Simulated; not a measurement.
Harmonic frequencies (cm⁻¹) at PBE0-D4/def2-TZVP from the program: 63, 91, 110, 186, 260, 334, 440, 670, 670, 742, 841, 872, 944, 1555, 2194, 2199, 3583, 3678.

Each molecule was computed in one conformer, which needn't be the lowest.

(1) Which molecule is it?
A. `N=C(S)I`
B. `B1CO1`
C. `[NH2][Zn][SiH2]F`
D. `BCBr`

Answers

(1) C.

Wall times of runs on species here: PBE0-D4/def2-TZVP vibrational analysis (4 runs), 29 to 82 s each. They ran on 2 to 4 threads of various AMD EPYC and Arm Neoverse processors. Shared hosts; development build.
